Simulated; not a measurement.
Results of a calculation; reference values are marked as such.
Radius at which the density falls to 0.001 e/bohr^3 (bohr) across the periodic table, ions of charge +1 in their NIST ground configurations, period by period with the f blocks last; some elements are not shown. Level of theory: scalar-relativistic Kohn-Sham, r2SCAN, spin-polarised, spherical densities, finite nucleus; open shells are filled with parallel spins first (spin-orbit coupling, left out, can overturn this in heavy ions); meta-GGA in the generalised Kohn-Sham scheme; Fermi nuclear charge, rms radius of each element as measured or else 0.836 A^(1/3) + 0.57 fm (a radial shooting solver on a logarithmic mesh with Libxc functionals).

Li 1.84  Be 3.44  B 3.33  C 3.16  N 2.98  O 2.82  F 2.72  Ne 2.61
Mg 3.81  Al 3.91  Si 3.93  P 3.81  S 3.66  Cl 3.54  Ar 3.42
K 3.29  Ca 4.33  Sc 4.27  Ti 4.17  V 3.60  Cr 3.52  Mn 3.89  Fe 3.84  Co 3.41  Ni 3.35  Cu 3.29  Zn 3.62  Ga 3.74  Ge 3.92  As 3.92  Se 3.86  Br 3.79  Kr 3.71
Rb 3.61  Sr 4.51  Zr 4.46  Nb 4.01  Mo 3.91  Tc 4.15  Ru 3.79  Rh 3.71  Pd 3.63  Ag 3.56  Cd 3.85  In 3.99  Sn 4.21  Sb 4.25  Te 4.21  I 4.17  Xe 4.10
Cs 4.02  Ba 4.75  Lu 4.66  Hf 4.60  Ta 4.33  W 4.24  Re 4.16  Os 4.11  Ir 4.05  Pt 3.82  Au 3.75  Hg 3.87  Tl 3.94  Pb 4.21  Bi 4.31  Po 4.31  At 4.30  Rn 4.25
Fr 4.19  Ra 4.80  Lr 4.59  Rf 4.57  Db 4.51  Sg 4.44  Bh 4.36  Hs 4.29
La 4.39  Ce 4.34  Pr 4.65  Nd 4.61  Pm 4.58  Sm 4.54  Eu 4.51  Gd 4.57  Tb 4.47  Dy 4.45  Ho 4.43  Er 4.40  Tm 4.38  Yb 4.36
Ac 5.19  Th 5.13  Pa 5.07  U 5.02  Np 4.72  Pu 4.56  Am 4.51  Cm 4.85  Bk 4.46  Cf 4.43  Es 4.40  Fm 4.37  Md 4.34  No 4.31

Timing: 104 timed runs behind this took 0.05 to 2.5 s of wall time each (median 0.15 s), on one thread (processor not recorded).
